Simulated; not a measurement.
A nudged elastic band was laid between two geometries of Cl2GeH2 (5 atoms, charge 0, multiplicity 1).

Computed with RKS PBE-D4/def2-SVP.

| Quantity | Value |
| --- | --- |
| movable images | 9 |
| climbing image | yes |
| spring | 5.0 eV/Å² |
| optimiser | quadratic models (default) |
| start path | through a guess of the saddle point |
| force threshold | 0.03 eV/Å |
| iteration limit | 60 |
| end points | relaxed |

Initial state:

```xyz
5
Properties=species:S:1:pos:R:3
Ge 0.318 0.018 0.074
Cl 0.675 -0.033 2.213
H 1.684 -0.044 -0.643
H -0.547 1.259 -0.238
Cl -0.815 -1.747 -0.475
```

Final state:

```xyz
5
Properties=species:S:1:pos:R:3
Ge -0.227 0.342 -0.872
Cl 1.444 0.184 1.408
H 2.419 -0.441 0.813
H -1.199 1.058 0.211
Cl -1.121 -1.690 -0.630
```

(1) Which bonds break or form, and what moves?

(2) Give the energies along the band, and the barrier.

(3) What is the geometry of the highest image?

(4) What are the harmonic wavenumbers there?

Results:

(1) Bonds broken: Ge1–Cl2, Ge1–H3. Bonds formed: Cl2–H3. Cl2GeH2 becomes ClGeH + ClH.

(2) It converged. The highest image is number 4 of 0 to 10, 1.92 eV above the first end and 0.41 eV above the last; the last end lies 1.51 eV above the first. A vibrational analysis at the climbing image gives one clearly imaginary mode, 769i cm⁻¹: a first-order saddle point. The orbitals stay closed-shell, which can raise the energy where a bond breaks towards radicals; this wasn't checked here.

| image | path coordinate (Å) | energy (eV) | Ge1–Cl2 (Å) | Ge1–H3 (Å) | Cl2–H3 (Å) |
| --- | --- | --- | --- | --- | --- |
| 0 | 0.00 | 0.00 | 2.17 | 1.54 | 3.03 |
| 1 | 0.34 | 0.16 | 2.18 | 1.53 | 2.71 |
| 2 | 0.68 | 0.72 | 2.24 | 1.52 | 2.35 |
| 3 | 1.02 | 1.55 | 2.38 | 1.55 | 2.00 |
| 4 | 1.37 | 1.92 | 2.56 | 1.66 | 1.67 |
| 5 | 1.65 | 1.77 | 2.72 | 1.88 | 1.43 |
| 6 | 1.93 | 1.65 | 2.90 | 2.21 | 1.33 |
| 7 | 2.21 | 1.60 | 2.92 | 2.54 | 1.31 |
| 8 | 2.50 | 1.55 | 2.88 | 2.85 | 1.30 |
| 9 | 2.78 | 1.52 | 2.84 | 3.14 | 1.30 |
| 10 | 3.06 | 1.51 | 2.83 | 3.23 | 1.30 |

(3) 
```xyz
5
Properties=species:S:1:pos:R:3:forces:R:3
Ge 0.236 0.036 -0.461 0.01 0.00 0.00
Cl 1.195 0.019 1.914 0.00 0.00 0.00
H 1.700 -0.065 0.320 0.00 0.00 0.00
H -0.791 1.206 -0.254 0.00 0.00 0.00
Cl -1.024 -1.742 -0.589 0.00 0.00 0.00
```

(4) 769i, 96, 287, 410, 539, 543, 723, 1569, 1983 cm⁻¹.

Run time: 4.7 min on 1 thread of Arm Neoverse N1, on a shared host, peak memory 0.15 GiB.
